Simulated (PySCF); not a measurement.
**How a change of structure moves an absorption spectrum**

Computed, not measured: PySCF 2.14.0, density-fitted response routines, TDDFT PBE0/def2-SVPD, vertical, gas phase, core orbitals frozen in the response. Geometries: GFN2-xTB; one conformer of each isolated species. Triplets are in the Tamm–Dancoff approximation. 'Strongest' means the level of largest summed f among the lowest 8 singlets; it needn't be the same kind of state in each.

Parent: `[SiH3]C=C=S`, with lowest singlet excitation energy 2.82 eV, oscillator strength of the strongest level 0.68, energy of the strongest computed level 6.62 eV, lowest triplet energy 2.48 eV. Its spectrum: 2.82 eV (f 0.000); 5.13 eV (f 0.005); 5.75 eV (f 0.003); 6.10 eV (f 0.002); 6.62 eV (f 0.675).

Shifts from the parent:

```json
{"change": "H on C replaced by NMe2", "SMILES": "CN(C)C([SiH3])=C=S", "Δ S1 (eV)": "-1.09", "Δ f (strongest)": "-0.47", "Δ strongest (eV)": "-0.86", "Δ T1 (eV)": "-1.13"}
{"change": "H on C replaced by SO3H", "SMILES": "O=S(=O)(O)C([SiH3])=C=S", "Δ S1 (eV)": "-0.13", "Δ f (strongest)": "-0.57", "Δ strongest (eV)": "-0.41", "Δ T1 (eV)": "-0.13"}
{"change": "H on C replaced by CH2F", "SMILES": "FCC([SiH3])=C=S", "Δ S1 (eV)": "-0.15", "Δ f (strongest)": "0.00", "Δ strongest (eV)": "-0.14", "Δ T1 (eV)": "-0.16"}
{"change": "H on C replaced by CH2Cl", "SMILES": "[SiH3]C(=C=S)CCl", "Δ S1 (eV)": "-0.14", "Δ f (strongest)": "-0.29", "Δ strongest (eV)": "-0.39", "Δ T1 (eV)": "-0.14"}
{"change": "H on C replaced by N(SiH3)2", "SMILES": "[SiH3]C(=C=S)N([SiH3])[SiH3]", "Δ S1 (eV)": "-1.13", "Δ f (strongest)": "-0.44", "Δ strongest (eV)": "-1.03", "Δ T1 (eV)": "-1.16"}
```

Task: Predict the same shifts for this change: H on C replaced by CHF2 (`FC(F)C([SiH3])=C=S`).

Result: Δ lowest singlet excitation energy -0.09 eV, Δ oscillator strength of the strongest level +0.03, Δ energy of the strongest computed level -0.12 eV, Δ lowest triplet energy -0.09 eV. Spectrum: 455 nm (f 0.000); 251 nm (f 0.001); 210 nm (f 0.000); 200 nm (f 0.011); 191 nm (f 0.703). S1 falls most with H on C replaced by N(SiH3)2 (-1.13 eV); all changes lower it. S1 is simply the lowest singlet of each species and needn't be the same kind of state throughout. Over these 6 changes the shifts of S1 and of the HOMO–LUMO gap correlate with r = 1.00.

Timing: 7 timed runs behind this (TDDFT PBE0/def2-SVPD; inputs of 8 to 16 atoms) needed 8.8 to 59 s of wall time each (median 17 s), on one thread of various AMD EPYC, Arm Neoverse and Intel Xeon processors. The hosts were shared, so the times are rough.
